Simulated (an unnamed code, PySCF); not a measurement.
Gas-phase reaction R1 → P1, each structure at its B3LYP-D3(BJ)/def2-TZVP stationary point, reached from a drawn start; harmonic modes at that level show minima.
R1, F4H4 (SMILES F.F.F.F) (charge 0, multiplicity 1):
```xyz
8

F     -3.725    -0.777     0.000
H     -2.987    -0.202     0.000
F     -1.540     0.719     0.000
H     -0.736     0.224     0.000
F      0.687    -0.588     0.000
H      1.503    -0.118     0.000
F      3.006     0.620     0.000
H      3.791     0.123     0.000
```
P1, F4H4 (SMILES F.F.F.F) (charge 0, multiplicity 1, Z-matrix in Å and degrees):
```
F
H 1 0.9616
F 2 1.5512 1 163.79
H 3 0.9616 2 106.21 1 0.00
F 4 1.5512 3 163.79 2 0.00
H 5 0.9616 4 106.21 3 0.00
F 6 1.5512 5 163.79 4 0.00
H 7 0.9616 6 106.21 5 0.00
```

P less R. No zero-point or thermal terms. One arrangement of each flexible species, with no search for the lowest. No counterpoise correction.

Cores are frozen in the correlated methods.

The values were computed with the unnamed code with Gaussian orbitals; PySCF for the D3/D4 terms. All values are computed, each at the level named.

Question: What is the computed reaction energy (CCSD(T)/aug-cc-pVTZ)?

Answer: -10.7 kcal/mol

Question: Estimate the reaction energy that BLYP/def2-TZVPPD returns for this input.

Answer: -11.3 kcal/mol

Question: What is the computed reaction energy (B3LYP-D3(BJ)/def2-TZVPPD)?

Answer: -12.0 kcal/mol
